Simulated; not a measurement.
# Redistribution: C2BrF5 + CH2BrCl → C2ClF5 + CH2Br2

Species: C2BrF5 (bromopentafluoroethane) `FC(F)(F)C(F)(F)Br`, singlet; CH2BrCl (bromochloromethane) `ClCBr`, singlet; C2ClF5 (chloropentafluoroethane) `FC(F)(F)C(F)(F)Cl`, singlet; CH2Br2 (dibromomethane) `BrCBr`, singlet. The partners trade Br for Cl; both sit on C, so the bond types are kept.

Shapes, held fixed at every level: PBE0-D4/def2-TZVP. Programs: an electronic-structure code. The zero-point and thermal change to 298 K, harmonic and unscaled (PBE0-D4/def2-TZVP), is -0.2 kJ/mol.

**The experiment to reproduce.** Tabulated heats of formation (Active Thermochemical Tables, CRC Handbook of Chemistry and Physics): C2BrF5 -1064.4 (CRC); CH2BrCl -44.7 (ATcT); C2ClF5 -1118.8 (CRC); CH2Br2 +3.1 (ATcT) kJ/mol, which give ΔH(298 K) = -6.6 kJ/mol.

| level | kind | ΔH (kJ/mol) | computed − measured | core time (all species) |
| --- | --- | --- | --- | --- |
| HF/def2-TZVPP | Hartree–Fock | -12.4 | -5.8 | – |
| PBE-D4/def2-TZVPP | GGA | -6.4 | +0.2 | 26 s |
| B3LYP-D4/def2-TZVPP | global hybrid | -7.1 | -0.5 | 55 s |
| PBE0-D4/def2-TZVPP | global hybrid | -8.4 | -1.8 | 40 s |
| r2SCAN0-D4/def2-TZVPP | global hybrid | -9.2 | -2.6 | 59 s |
| wB97M-V/def2-TZVPP | range-separated hybrid | -9.0 | -2.4 | 2 min |
| B2PLYP/def2-TZVPP | double hybrid | -9.1 | -2.5 | 64 s |
| MP2/def2-TZVPP | perturbation theory | -10.8 | -4.2 | – |

Nearest: PBE-D4/def2-TZVPP (+0.2); farthest: HF/def2-TZVPP (-5.8). 8 of 8 levels lie within 10 kJ/mol. The heats of C2BrF5, C2ClF5 come from older tables and can be uncertain by 10 kJ/mol or more. Relativity is left out for Br unless named. Correlated rows may include outer-core shells of Br, which these sets cover unevenly. Core time is wall time times threads, on shared x86 and Arm servers, and rough.

Cost: 32 timed runs behind this (inputs of 5 to 8 atoms) needed 0.85 s to 2 min of wall time each (median 7.3 s), on 2 to 4 threads of various AMD EPYC and Arm Neoverse processors, plus one NVIDIA H100 GPU for 3 of the runs. Among them: PBE-D4/def2-TZVPP single point (4 runs), 0.85 to 4.4 s each on 2 to 4 threads; PBE0-D4/def2-TZVP vibrational analysis (4 runs), 15 s to 2 min each on 2 to 4 threads, plus one NVIDIA H100 GPU for 2 of the runs. The times give a sense of scale, and aren't a controlled comparison. The hosts and some GPUs were shared, and the program was a development build.
